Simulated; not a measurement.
The same substitution along the group O, S, Se.

Gas-phase electronic energies from the program, PBE0-D4/def2-TZVP geometries. CCSD(T)/CBS is the MP2 limit (def2-TZVPP, def2-QZVPP) plus CCSD(T) − MP2 in def2-TZVPP, frozen cores. This one scheme is used for every species. Functionals use def2-TZVPP. For Se outer-core shells are correlated without core-valence functions, which leaves a few kJ/mol of doubt a bond. Scalar relativity is left out up to krypton. Each species was taken in one conformer, which may not be the lowest.

| reaction | CCSD(T)/CBS(def2) (kJ/mol) |
| --- | --- |
| `OC1C[SiH2]1` + NH₃ → `NC1C[SiH2]1` + H₂O | -24 |
| `SC1C[SiH2]1` + NH₃ → `NC1C[SiH2]1` + H₂S | ? |
| `[SeH]C1C[SiH2]1` + NH₃ → `NC1C[SiH2]1` + H₂Se | 40 |

Question: Fill in the missing values. (An estimate is asked.)

Answer: the program gave: `SC1C[SiH2]1` + NH₃ → `NC1C[SiH2]1` + H₂S: +32.4 kJ/mol.

Largest T1 diagnostic: 0.012, for `SC1C[SiH2]1`.

Wall-clock times of runs on species here: MP2/def2-QZVPP single point (4 runs), 11 to 33 s each. They ran on 2 to 4 threads of various AMD EPYC, Arm Neoverse and Intel Xeon processors. Shared hosts; development build.
